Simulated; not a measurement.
Polarisabilities and homonuclear dispersion coefficients (atomic units). All-electron calculation, scalar-relativistic Kohn-Sham, LDA (Slater exchange, VWN5 correlation), spin-polarised, spherical densities, finite nucleus; open shells are filled with parallel spins first (spin-orbit coupling, left out, can overturn this in heavy ions); Fermi nuclear charge, rms radius of each element as measured or else 0.836 A^(1/3) + 0.57 fm. Program: a radial shooting solver on a logarithmic mesh with Libxc functionals. Response by self-consistent Sternheimer equations with the Hartree and adiabatic LDA kernel, the relativistic mass of each level held fixed and spin-orbit coupling left out. For heavy and open-shell atoms this level of theory can miss by tens of per cent. "Uncoupled" leaves out the induced potential. Quadrupole and octupole values are given only where no p, d or f shell is open.

| species | configuration | alpha1 (bohr^3) | alpha1, uncoupled | alpha2 (bohr^5) | alpha3 (bohr^7) | C6 | C8 | recommended alpha1 |
|---|---|---|---|---|---|---|---|---|
| Hs2+ | [Rn] 5f14 6d5 7s1 | 17.73 | 30.55 | - | - | 155.8 | - | - |
| Np3+ | [Rn] 5f4 | 10.49 | 22.26 | - | - | - | - | - |
| Ta+ | [Xe] 4f14 5d3 6s1 | 39.02 | 64.32 | - | - | 332.8 | - | - |
| P | [Ne] 3s2 3p3 | 27.93 | 41.89 | - | - | 208.0 | - | 25 +/- 1 |
| Ge | [Ar] 3d10 4s2 4p2 | 44.32 | 61.77 | - | - | 380.6 | - | 40 +/- 1 |
| Zn | [Ar] 3d10 4s2 | 36.15 | 64.05 | 294.3 | 4492 | 257.4 | 11700 | 38.67 +/- 0.3 |
| Hf3+ | [Xe] 4f14 5d1 | 6.536 | 10.20 | - | - | 30.81 | - | - |
| Ir+ | [Xe] 4f14 5d7 6s1 | 23.74 | 42.36 | - | - | 193.9 | - | - |

Recommended values: Schwerdtfeger and Nagle, table of static dipole polarisabilities (2023 update), measured or computed.

Time and hardware: 8 timed runs behind this took 0.45 to 2 s of wall time each (median 1.5 s), on one thread (processor not recorded).
